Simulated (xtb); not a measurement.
xtb input (GFN1-xTB):

```bash
xtb mol.xyz --gfn 1 --opt tight --chrg 0 --uhf 0
```
mol.xyz:
```
2

Pb    -0.00000000    -0.00000000    -0.37640212
S      0.00000000     0.00000000     1.92906087
```

Output:

```
           -------------------------------------------------
          |                Calculation Setup                |
           -------------------------------------------------

           -------------------------------------------------
          |                 G F N 1 - x T B                 |
           -------------------------------------------------

        Reference                      10.1021/acs.jctc.7b00118
      * Hamiltonian:
        H0-scaling (s, p, d)           1.850000    2.250000    2.000000
        zeta-weighting                 0.000000
      * Dispersion:
        s8                             2.400000
        a1                             0.630000
        a2                             5.000000
        s9                             0.000000
      * Repulsion:
        kExp                           1.500000
        rExp                           1.000000
      * Coulomb:
        alpha                          2.000000
        third order                    atomic
        anisotropic                    false
      * Halogen bond correction:
        rad-scale                      1.300000
        damping                        0.440000

          ...................................................
          :                      SETUP                      :
          :.................................................:
          :  # basis functions                  14          :
          :  # atomic orbitals                  13          :
          :  # shells                            5          :
          :  # electrons                        10          :
          :  # halogen bonds                     0          :
          :  max. iterations                   250          :
          :  Hamiltonian                  GFN1-xTB          :
          :  restarted?                      false          :
          :  GBSA solvation                  false          :
          :  PC potential                    false          :
          :  electronic temp.          300.0000000     K    :
          :  accuracy                    1.0000000          :
          :  -> integral cutoff          0.2500000E+02      :
          :  -> integral neglect         0.1000000E-07      :
          :  -> SCF convergence          0.1000000E-05 Eh   :
          :  -> wf. convergence          0.2000000E-04 e    :
          :  Broyden damping             0.4000000          :
          :  net charge                          0          :
          :  unpaired electrons                  0          :
          ...................................................

 iter      E             dE          RMSdq      gap      omega  full diag
   1     -5.1877378 -0.518774E+01  0.650E+00    2.76       0.0  T
   2     -5.1488468  0.388910E-01  0.128E+01    4.78       1.0  T
   3     -5.2784311 -0.129584E+00  0.731E+00    3.84       1.0  T
   4     -4.8332335  0.445198E+00  0.170E+01    2.71       1.0  T
   5     -5.2709977 -0.437764E+00  0.628E+00    3.84       1.0  T
   6     -5.3248731 -0.538754E-01  0.213E+00    3.41       1.0  T
   7     -5.3312756 -0.640247E-02  0.732E-01    3.27       1.0  T
[...]
         8                         -0.0116152              -0.3161
         9                          0.0793789               2.1600
        10                          0.0793789               2.1600
       ...                                ...                  ...
        13                          0.1577560               4.2928
      -------------------------------------------------------------
                  HL-Gap            0.1134184 Eh            3.0863 eV
             Fermi-level           -0.2843081 Eh           -7.7364 eV

 SCC (total)                   0 d,  0 h,  0 min,  0.001 sec
 SCC setup                      ...        0 min,  0.000 sec (  5.242%)
 Dispersion                     ...        0 min,  0.000 sec (  1.092%)
 classical contributions        ...        0 min,  0.000 sec (  0.302%)
 integral evaluation            ...        0 min,  0.000 sec ( 38.060%)
 iterations                     ...        0 min,  0.000 sec ( 15.683%)
 molecular gradient             ...        0 min,  0.000 sec ( 29.771%)
 printout                       ...        0 min,  0.000 sec (  4.831%)

         :::::::::::::::::::::::::::::::::::::::::::::::::::::
         ::                     SUMMARY                     ::
         :::::::::::::::::::::::::::::::::::::::::::::::::::::
         :: total energy              -5.319208416671 Eh    ::
         :: gradient norm              0.000004108447 Eh/a0 ::
         :: HOMO-LUMO gap              3.086272510692 eV    ::
         ::.................................................::
         :: SCC energy                -5.330146733558 Eh    ::
         :: -> electrostatic           0.037546675571 Eh    ::
         :: repulsion energy           0.011402219447 Eh    ::
         :: dispersion energy         -0.000463902559 Eh    ::
         :: halogen bond corr.         0.000000000000 Eh    ::
         :: add. restraining           0.000000000000 Eh    ::
         :: total charge              -0.000000000000 e     ::
         :::::::::::::::::::::::::::::::::::::::::::::::::::::

           -------------------------------------------------
          |                Property Printout                |
           -------------------------------------------------

    * Orbital Energies and Occupations

         #    Occupation            Energy/Eh            Energy/eV
      -------------------------------------------------------------
         1        2.0000           -0.7468487             -20.3228
         2        2.0000           -0.6417913             -17.4640
         3        2.0000           -0.3459539              -9.4139
         4        2.0000           -0.3410174              -9.2796
         5        2.0000           -0.3410174              -9.2796 (HOMO)
         6                         -0.2275989              -6.1933 (LUMO)
         7                         -0.2275989              -6.1933
         8                         -0.0116152              -0.3161
         9                          0.0793789               2.1600
        10                          0.0793789               2.1600
        11                          0.0889444               2.4203
        12                          0.0889444               2.4203
        13                          0.1577560               4.2928
      -------------------------------------------------------------
                  HL-Gap            0.1134184 Eh            3.0863 eV
             Fermi-level           -0.2843081 Eh           -7.7364 eV

  Mulliken/CM5 charges         n(s)   n(p)   n(d)
     1Pb    0.43708  0.47963   1.960  1.603  0.000
     2S    -0.43708 -0.47963   1.949  4.494 -0.005

Wiberg/Mayer (AO) data.
largest (>0.10) Wiberg bond orders for each atom

 ---------------------------------------------------------------------------
     #   Z sym  total        # sym  WBO       # sym  WBO       # sym  WBO
 ---------------------------------------------------------------------------
     1  82 Pb   2.275 --     2 S    2.275
     2  16 S    2.275 --     1 Pb   2.275
 ---------------------------------------------------------------------------

Topologies differ in total number of bonds
Writing topology from bond orders to xtbtopo.mol

 dipole moment from electron density (au)
     X       Y       Z
  -0.0000   0.0000  -2.2892  total (Debye):    5.819

           -------------------------------------------------
          |                Geometry Summary                 |
           -------------------------------------------------

      molecular mass/u    :      239.2816955
   center of mass at/Å    :        0.0000000       0.0000000      -0.0772501
  moments of inertia/u·Å² :        0.0000000E+00   0.1510359E+03   0.1510359E+03
rotational constants/cm⁻¹ :             Infinity   0.1116134E+00   0.1116134E+00

 * 1 selected distances

     #   Z          #   Z                                           value/Å
     0   0          0   0                                         0.0000000 (max)

 * 0 distinct bonds (by element types)

   Z      Z             #   av. dist./Å        max./Å        min./Å

optimized geometry written to: xtbopt.xyz

           -------------------------------------------------
          | TOTAL ENERGY               -5.319208416671 Eh   |
          | GRADIENT NORM               0.000004108447 Eh/α |
          | HOMO-LUMO GAP               3.086272510692 eV   |
Note: The following floating-point exceptions are signalling: IEEE_DIVIDE_BY_ZERO IEEE_DENORMAL
normal termination of xtb
           -------------------------------------------------

------------------------------------------------------------------------
------------------------------------------------------------------------
 total:
 SCF:
 ANC optimizer:
```
